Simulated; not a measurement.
The numbers below are computed, except where a source is named.
Sg, configuration [Rn] 5f14 6d4 7s2 (the NIST ground configuration).

Level of theory: scalar-relativistic Kohn-Sham, LDA (Slater exchange, Perdew-Wang correlation), spin-polarised, spherical densities, finite nucleus; open shells are filled with parallel spins first (spin-orbit coupling, left out, can overturn this in heavy ions); Fermi nuclear charge, rms radius 5.97 fm (estimated from 0.836 A^(1/3) + 0.57 fm) (a radial shooting solver on a logarithmic mesh with Libxc functionals).

Energy parts (hartree):
total: -40435.3579
kinetic: 51203.3841
electron-nucleus: -105718.1030
Hartree: 14674.7583
exchange-correlation: -595.3973

Orbitals (lengths in bohr, moments of r in powers of bohr; <r^-3> diverges for s and p1/2):
| orbital | occ. | eigenvalue (hartree) | <r> | <r^-3> |
|---|---|---|---|---|
| 1s down | 1 | -6085.018 | 0.01088 | - |
| 1s up | 1 | -6085.018 | 0.01088 | - |
| 2s up | 1 | -1206.173 | 0.04561 | - |
| 2s down | 1 | -1206.171 | 0.04561 | - |
| 2p up | 3 | -940.6752 | 0.04466 | 89150 |
| 2p down | 3 | -940.6728 | 0.04466 | 89150 |
| 3s up | 1 | -317.9418 | 0.1184 | - |
| 3s down | 1 | -317.9408 | 0.1184 | - |
| 3p up | 3 | -246.4542 | 0.1263 | 22900 |
| 3p down | 3 | -246.4531 | 0.1263 | 22900 |
| 3d up | 5 | -197.6994 | 0.1160 | 2178 |
| 3d down | 5 | -197.6976 | 0.1160 | 2178 |
| 4s up | 1 | -87.66202 | 0.2532 | - |
| 4s down | 1 | -87.65984 | 0.2532 | - |
| 4p up | 3 | -64.46230 | 0.2798 | 6476 |
| 4p down | 3 | -64.46016 | 0.2798 | 6476 |
| 4d up | 5 | -45.89629 | 0.2888 | 575.9 |
| 4d down | 5 | -45.89383 | 0.2888 | 576.0 |
| 4f up | 7 | -27.85456 | 0.2763 | 134.5 |
| 4f down | 7 | -27.85229 | 0.2763 | 134.5 |
| 5s up | 1 | -21.26713 | 0.5056 | - |
| 5s down | 1 | -21.26240 | 0.5056 | - |
| 5p up | 3 | -13.65548 | 0.5792 | 1771 |
| 5p down | 3 | -13.65108 | 0.5792 | 1771 |
| 5d up | 5 | -7.08892 | 0.6617 | 135.1 |
| 5d down | 5 | -7.08385 | 0.6615 | 135.2 |
| 6s up | 1 | -3.34119 | 1.082 | - |
| 6s down | 1 | -3.31394 | 1.078 | - |
| 6p up | 3 | -1.50490 | 1.376 | 291.0 |
| 6p down | 3 | -1.45434 | 1.366 | 298.0 |
| 5f up | 7 | -1.09120 | 0.8660 | 19.70 |
| 5f down | 7 | -1.07670 | 0.8602 | 19.88 |
| 7s up | 1 | -0.27892 | 2.941 | - |
| 7s down | 1 | -0.22266 | 3.084 | - |
| 6d up | 4 | -0.16589 | 2.319 | 9.000 |
| 6d down | 0 | -0.10058 | 2.453 | 8.573 |
| 7p up | 0 | -0.05438 | 4.761 | 17.09 |
| 7p down | 0 | -0.03300 | 5.399 | 11.53 |

The highest occupied level is 6d up at -4.514 eV. Spin moment in Bohr magnetons: 4. The electron density at the nucleus is 2.33e+07 e/bohr^3 (large components only). The spin density at the nucleus is 8.13 e/bohr^3 (1s -0.42, 2s -3.45, 3s 1.08, 4s 1.25, 5s 0.39, 6s -77.67, 7s 86.95).

Time and hardware: the calculation behind this took 0.4 s on one thread (processor not recorded).
